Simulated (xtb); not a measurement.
CH$_{2}$F$_{3}$O$_{3}$S, charge +3, singlet, geometry from GFN2-xTB of the parent state (a state made from the parent by changing its charge).

Input for xtb:
```
$ xtb mol.xyz --gfn 0 --chrg 3 --uhf 0 --json

# file mol.xyz
10

O     -1.15882728    -1.43604996     0.61183593
S     -0.68826019    -0.12337787     0.50901837
O     -1.07012657     0.95605984     1.31157998
O     -1.45627572     0.39805813    -1.17618158
C      1.07298322     0.02300737    -0.21466495
F      1.91728231    -0.28227785     0.72194299
F      1.18697518     1.26112861    -0.60956704
F      1.11009269    -0.81226390    -1.21607936
H     -1.96513327    -0.27541015    -1.67610407
H     -1.90791815     1.26758606    -1.22474418
```

### Question
Estimate the HOMO-LUMO gap that GFN0-xTB in xtb returns for this input.

### Answer
0.77 eV

### Question
What is the computed partial charges in atom order (GFN0-xTB)?

### Answer
O1 0.24, S2 0.65, O3 0.24, O4 -0.51, C5 1.18, F6 -0.04, F7 -0.07, F8 -0.07, H9 0.69, H10 0.69

### Question
Estimate the total energy that GFN0-xTB returns for this input.

### Answer
-21.6218 Eh
